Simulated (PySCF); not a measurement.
A ladder of Hamiltonians for Pa⁷³⁺ (protactinium, charge +73)

Occupied: 1s1/2, 2s1/2, 2p1/2, 2p3/2, 3s1/2, 3p1/2, 3p3/2. Hartree-Fock calculated with PySCF 2.14 in an even-tempered Gaussian basis (19 s from 12 bohr⁻², ratio 2.3; 17 p from 15 bohr⁻², ratio 2.3), Gaussian nucleus throughout. NR is non-relativistic, sf-X2C the spin-free one-electron X2C Hamiltonian, X2C adds the bare one-electron spin-orbit term, X2C-SNSO screens it by Boettger's factors, DC is four-component Dirac-Coulomb, and the Gaunt term is added at first order (total energies over the DC spinors, levels after relaxing the spinors in that mean field). QED terms are absent. Levels marked empty are virtual spinors of this ion; the basis has s and p functions only, so 3d, which can lie below the n = 4 levels, is absent.

```json
{"Hamiltonian": "NR", "E (hartree)": "-18660.7021", "E − E(DC) (hartree)": "2166.1863", "CPU seconds": "0.56"}
{"Hamiltonian": "sf-X2C", "E (hartree)": "-20738.0547", "E − E(DC) (hartree)": "88.8338", "CPU seconds": "0.41"}
{"Hamiltonian": "X2C", "E (hartree)": "-20816.7137", "E − E(DC) (hartree)": "10.1748", "CPU seconds": "0.43"}
{"Hamiltonian": "X2C-SNSO", "E (hartree)": "-20812.8340", "E − E(DC) (hartree)": "14.0545", "CPU seconds": "0.4"}
{"Hamiltonian": "DC", "E (hartree)": "-20826.8884", "E − E(DC) (hartree)": "0.0000", "CPU seconds": "26"}
{"Hamiltonian": "DC+Gaunt", "E (hartree)": "-20793.0765", "E − E(DC) (hartree)": "33.8120", "CPU seconds": "44"}
```

| level (eV) | NR | sf-X2C | X2C | X2C-SNSO | DC | DC+Gaunt |
| --- | --- | --- | --- | --- | --- | --- |
| 1s1/2 | -104973.1 | -119591.1 | -119519.5 | -119523.1 | -119709.9 | -119202.2 |
| 2s1/2 | -23152.0 | -27367.4 | -27346.2 | -27347.3 | -27377.7 | -27316.1 |
| 2p1/2 | -22623.8 | -23897.5 | -26691.3 | -26610.7 | -26635.8 | -26536.7 |
| 2p3/2 | -22623.8 | -23897.5 | -22905.1 | -22925.4 | -22946.3 | -22885.0 |
| 3s1/2 | -9462.9 | -10755.2 | -10748.9 | -10749.2 | -10756.8 | -10741.5 |
| 3p1/2 | -9233.3 | -9736.0 | -10468.7 | -10448.0 | -10454.7 | -10430.0 |
| 3p3/2 | -9233.3 | -9736.0 | -9467.7 | -9473.2 | -9478.1 | -9462.3 |
| 4s1/2 (empty) | -4994.8 | -5517.2 | -5515.6 | -5515.6 | -5518.4 | -5512.4 |
| 4p1/2 (empty) | -4903.9 | -5130.0 | -5406.5 | -5398.7 | -5401.3 | -5391.9 |
| 4p3/2 (empty) | -4903.9 | -5130.0 | -5027.7 | -5029.9 | -5031.6 | -5025.5 |

```
interval (eV)      sf-X2C    X2C  X2C-SNSO     DC  DC+Gaunt
2p3/2 − 2p1/2  -4.640e-11   3786      3685   3690      3652
3p3/2 − 3p1/2  -4.331e-11   1001     974.7  976.6     967.7
4p3/2 − 4p1/2  -2.653e-10  378.7     368.9  369.8     366.4
```

Weight of the small component: 1s1/2 0.124, 2s1/2 0.0297, 2p1/2 0.0296, 2p3/2 0.0254, 3s1/2 0.0114, 3p1/2 0.0112, 3p3/2 0.0101, 4s1/2 0.00566, 4p1/2 0.00560, 4p3/2 0.00515.

Koopmans' value for the highest occupied level at DC+Gaunt: 9462.3 eV, against an ionisation energy of 9460 ± 90 eV (theoretical estimate listed by NIST; NIST Atomic Spectra Database, ionization energies); the former lacks relaxation, correlation, QED and recoil.

The whole ladder took 79 s of wall time on 1 thread of Intel(R) Xeon(R) Platinum 8375C CPU @ 2.90GHz (shared host), launched as `OMP_NUM_THREADS=1 python relrun2.py TASK.json OUT` (a driver that calls PySCF for each Hamiltonian).
